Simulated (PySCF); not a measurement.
These are B3LYP-D3(BJ)/def2-TZVP // PBE-D3(BJ)/def2-SVP (PySCF 2.14.0) values and carry that method's errors. Isolated molecules, 0 K electronic values unless said otherwise. One relaxed conformer stands for a flexible species; it need not be the lowest. B3LYP has the VWN-RPA correlation part, as in Gaussian. 

Reference species: [Au(CO)(OH)] (neutral, multiplicity 1).

| Item | Value |
|---|---|
| HOMO | -7.48 eV |
| LUMO | -2.40 eV |
| charge on the central atom (Mulliken) | 0.37 e |

After one change: the HOMO goes up by 0.87 eV; the LUMO increases by 1.13 eV; the charge on the central atom (Mulliken) decreases by 0.46 e.

Question: What was changed between the two runs? The new species is one of these.
(A) [Au(CNH)(H)]
(B) [Au(H2O)(H)]
(C) [Au(CO)(H)]
(D) [Au(CNH)(CH3)]

Answer: B, [Au(H2O)(H)]
